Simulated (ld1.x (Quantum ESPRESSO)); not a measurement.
# Plane-wave convergence, TM potential for lanthanum (La)

- Element: La (Z = 57)
- Generator: ld1.x (Quantum ESPRESSO) 7.5
- Type: norm-conserving Troullier–Martins (Kleinman–Bylander form)
- Functional: PBE
- Relativity: scalar-relativistic
- Frozen core: [Kr] 4d10
- Valence charge: 11
- Reference configuration: 4f0 5s2 5p6 5d1 6s2 6p0
- Partial waves: 5s (bound): rc 1.60 bohr; 5p (bound): rc 2.15 bohr; 5d (bound): rc 3.90 bohr; 4f (bound, empty): rc 1.05 bohr
- Local potential: all-electron potential smoothed inside 2.50 bohr (lloc = -1)
- Core correction: Bessel-smoothed model core inside 0.70 bohr

Occupied shells without a wave of their own: 6s. They enter only through the test configuration that unscreens the potential, and ld1.x also counts them in the model core charge.

The pseudo-atom Hamiltonian at the reference potential is diagonalised in spherical Bessel functions j_l(qr) that vanish at 20 bohr, with q² up to the cutoff. All-electron valence levels (Ry): 5s -2.8609, 6s -0.2704, 5p -1.6464, 6p -0.0993, 5d -0.2271, 4f -0.3194.

Question: How do the lowest levels (Ry) of each channel move with the cutoff, and are there ghosts?

Answer:

| cutoff (Ry) | s #1 | s #2 | s #3 | p #1 | p #2 | p #3 | d #1 | f #1 | f #2 | Σ f·Δε (mRy) |
| --- | --- | --- | --- | --- | --- | --- | --- | --- | --- | --- |
| 8 | -2.4909 | -0.2099 | 0.0129 | -1.6136 | -0.0959 | 0.0457 | -0.2179 | 0.0887 | 0.1926 | 1051.1 |
| 15 | -2.7929 | -0.2516 | 0.0047 | -1.6297 | -0.0973 | 0.0452 | -0.2271 | 0.0887 | 0.1923 | 258.2 |
| 21 | -2.8374 | -0.2593 | 0.0032 | -1.6427 | -0.0984 | 0.0449 | -0.2271 | 0.0887 | 0.1923 | 75.7 |
| 35 | -2.8471 | -0.2606 | 0.0030 | -1.6457 | -0.0987 | 0.0448 | -0.2271 | 0.0887 | 0.1922 | 35.8 |
| 45 | -2.8575 | -0.2620 | 0.0027 | -1.6463 | -0.0988 | 0.0447 | -0.2271 | 0.0887 | 0.1921 | 8.5 |
| 60 | -2.8599 | -0.2624 | 0.0027 | -1.6464 | -0.0988 | 0.0447 | -0.2271 | 0.0887 | 0.1920 | 2.4 |
| 80 | -2.8605 | -0.2624 | 0.0027 | -1.6464 | -0.0988 | 0.0447 | -0.2271 | 0.0886 | 0.1915 | 1.0 |
| 110 | -2.8609 | -0.2625 | 0.0027 | -1.6464 | -0.0988 | 0.0447 | -0.2271 | 0.0883 | 0.1869 | 0.1 |
| 400 | -2.8609 | -0.2625 | 0.0027 | -1.6464 | -0.0988 | 0.0447 | -0.2271 | -0.3192 | 0.0892 | 0.0 |

Result: no extra level below or beside the all-electron valence levels (s, p, d, f tested); 10 mRy is reached at 45 Ry and 1 mRy at 90 Ry.

The cutoffs count occupied waves only; the empty 4f level needs 230 Ry at the loose tolerance. ld1.x takes every shell without a wave as core, so the model core holds the 6s electrons as well and exchange and correlation see them twice. This cancels in the reference configuration, but the file is broken for other ones, and its errors say nothing about a proper core correction. Its largest configuration-test error is -569 meV.

Timing: the calculation behind this took 1.6 s of wall time on one thread (processor not recorded).
